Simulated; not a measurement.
A set of 12 reactions (ligand exchange), with CCSD(T)/CBS values in kJ/mol:

| reaction | ΔE |
| --- | --- |
| `C=CCC[SiH3]` + `O[Si](O)(F)O[SiH3]` → `O[Si](F)(O[SiH3])O[SiH3]` + `C=CCC` | -113.6 |
| `O[SiH]([SiH3])CCl` + H₂S → `O[SiH](S)CCl` + SiH₄ | -75.5 |
| `[CH3][Al]([Cl])[BH]S` + NH₃ → `[CH3][Al]([NH2])[Cl]` + `BS` | -115.0 |
| `FC[SiH]([SiH3])Cl` + H₂S → `FC[SiH]([SiH3])S` + HCl | 38.9 |
| `C[O][Mg][Br]` + CH₃OH → `C[O][Mg][O]C` + HBr | 92.7 |
| `[NH]=[Ta]([Cl])([Cl])[Cl]` + NH₃ → `[NH]=[Ta]([NH2])([Cl])[Cl]` + HCl | 54.5 |
| `C[O][Ti]([OH])([F])[F]` + NH₃ → `[NH2][Ti]([OH])([F])[F]` + CH₃OH | 72.3 |
| `FC[NH][AlH2]` + `C=C=N` → `C=C=[N][AlH2]` + `NCF` | -28.3 |
| `CCBCN` + H–F → `NCBF` + `CC` | -144.4 |
| `C[SiH2]C[SiH2]Cl` + H–F → `C[SiH2]C[SiH2]F` + HCl | -34.3 |
| `[SiH3][SbH][SiH3]` + `CN[SiH2]Cl` → `CN([SiH3])[SiH2]Cl` + `[SiH3][SbH2]` | -8.4 |
| `[AlH2][SiH2][SiH]1C[SiH2]1` + NH₃ → `N[SiH]1C[SiH2]1` + `[AlH2][SiH3]` | 3.1 |

Program: an electronic-structure code. Geometries: PBE0-D4/def2-TZVP. ΔE: electronic, gas phase. CCSD(T)/CBS adds triple-zeta CCSD(T) − MP2 to the extrapolated MP2 energy (def2 sets, frozen cores). This one scheme is used for every species. DFT in def2-TZVPP. B3LYP here is the variant with VWN-RPA as its local correlation; programs differ in this. def2 core potentials past Kr. For Br, Mg, Sb, Ta, Ti outer-core shells are correlated without core-valence functions, which leaves a few kJ/mol of doubt a bond. Scalar relativity is left out up to krypton. One conformer a species, not always the lowest. Close contacts that the SMILES don't draw, and that count in the energies: H···Al 1.99 Å in `[AlH2][SiH2][SiH]1C[SiH2]1`.

**Question.** Give the mean, mean absolute and largest difference (level minus CCSD(T)/CBS, kJ/mol) for: PBE0-D4, B3LYP-D4, ωB97M-V, PBE, r2SCAN, PBE0, B3LYP, HF/def2-TZVPP, MP2/def2-TZVPP, SCS-MP2/def2-TZVPP, CCSD(T)/def2-TZVPP, HF/def2-QZVPP, MP2/def2-QZVPP, CCSD/CBS(def2). (An estimate is asked.)

**Answer.** Computed: 
```
             level   mean  mean absolute  largest
           PBE0-D4    4.3            5.8     13.4
          B3LYP-D4   -2.9            4.1    -10.9
           ωB97M-V   -2.0            3.5     -7.1
               PBE    4.3            6.4     14.3
            r2SCAN   -0.3            3.8    -11.4
              PBE0    3.0            5.2     11.1
             B3LYP   -5.3            7.5    -24.9
     HF/def2-TZVPP  -11.2           17.8    -56.3
    MP2/def2-TZVPP   -1.6            4.0     -8.8
SCS-MP2/def2-TZVPP   -4.5            6.1    -15.2
CCSD(T)/def2-TZVPP   -1.3            2.3     -6.0
     HF/def2-QZVPP  -11.8           18.3    -57.4
    MP2/def2-QZVPP   -1.1            3.6     -9.4
    CCSD/CBS(def2)   -1.9            2.6     -9.8
```

The largest T1 diagnostic in the set is 0.024, for `[NH2][Ti]([OH])([F])[F]` (customary mark 0.02).

CCSD(T)/CBS is a level of theory with its own doubt, and the functionals carry their triple-zeta basis error, so these figures describe this set and don't rank the functionals.

Wall times of runs on species here (2 to 15 atoms): PBE0-D4/def2-TZVPP single point (40 runs), 0.15 to 6.5 s each on 2 to 4 threads, plus one NVIDIA H100 GPU for 3 of the runs; B97M-V/def2-TZVPP single point (31 runs), 0.45 to 17 s each on 2 to 4 threads; wB97M-V/def2-TZVPP single point (40 runs), 0.55 to 22 s each on 2 to 4 threads, plus one NVIDIA H100 GPU for 3 of the runs; MP2/def2-QZVPP single point (28 runs), 3.9 to 45 s each on 2 to 4 threads, plus one NVIDIA H100 GPU for 3 of the runs; PBE0-D4/def2-TZVP relaxation (40 runs), 0.6 s to 6.1 min each on 2 to 4 threads, plus one NVIDIA H100 GPU for 3 of the runs; PBE0-D4/def2-TZVP vibrational analysis (31 runs), 1.2 s to 4.2 min each on 2 to 4 threads. They ran on various AMD EPYC, Arm Neoverse and Intel Xeon processors (where recorded). Some hosts and some GPUs were shared, and the program was a development build.
